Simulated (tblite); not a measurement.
Species: C5H9F2 (doublet state).
Atom-mapped SMILES: `[F:1][CH2:2][CH:3][CH2:4][CH2:5][CH2:6][F:7]` (hydrogens: H8, H9 on C2; H10 on C3; H11, H12 on C4; H13, H14 on C5; H15, H16 on C6)

Computed geometry: GFN2-xTB, gas phase. This method treats the open shell by occupation alone, without spin polarisation.

Q: List the bond lengths, angles and torsions at this level.

A: 
```tsv
bond	length (Å)	order
F1–C2	1.382	single
C2–C3	1.473	single
C3–C4	1.477	single
C4–C5	1.537	single
C5–C6	1.522	single
C6–F7	1.376	single
C2–H8, C2–H9	1.101	single
C3–H10	1.076	single
C4–H11, C4–H12	1.096	single
C5–H13, C5–H14	1.091	single
C6–H15, C6–H16	1.095	single
```

Bonds in one row agree within 0.01 Å and their mean is given. Orders are formal, as drawn. A selection of angles:
```tsv
angle	degrees
F1–C2–C3	111.3
F1–C2–H8	104.9
F1–C2–H9	106.9
C3–C2–H8	112.8
C3–C2–H9	112.1
H8–C2–H9	108.3
C2–C3–C4	122.4
C2–C3–H10	117.8
C4–C3–H10	119.8
C3–C4–C5	112.6
C3–C4–H11	110.1
C5–C4–H11	109.3
C5–C4–H12	107.4
H11–C4–H12	107.3
C4–C5–C6	111.3
C4–C5–H13	109.4
C6–C5–H13	109.0
C6–C5–H14	108.3
H13–C5–H14	108.6
C5–C6–F7	110.3
C5–C6–H15	111.2
F7–C6–H15	106.6
H15–C6–H16	110.2
```

Dihedral angles: F1–C2–C3–C4 -146° (anticlinal); C2–C3–C4–C5 -136° (anticlinal); C3–C4–C5–C6 65° (synclinal); C4–C5–C6–F7 65° (synclinal). The mirror-image conformer, all signs reversed, is as good.

Of the pairs four or more bonds apart, C3···H15 is among the closest relative to their van der Waals radii: 2.69 Å, 93 % of the sum of Bondi's values. C3 (carbon bonded to 2 C and H) is planar (angles 122.4°, 119.8° and 117.8°, sum 360.0°, 0.01 Å off the plane of its three neighbours). The 4 C–C bonds span 1.473 Å (C2–C3, drawn single) to 1.537 Å (C4–C5, drawn single), a spread of 0.064 Å.

Point group: C1 (no symmetry element, even within 0.4 Å). Its lowest GFN2-xTB frequency is 10i cm⁻¹, too small to tell a flat minimum from a shallow saddle.

Wall time of the runs with 16 atoms in the input: GFN2-xTB harmonic vibrations run, 0.89 s; GFN2-xTB geometry optimisation, 1.6 s. They ran on one thread of AMD EPYC. Each time covers all that its run computed. The hosts were shared with other jobs.
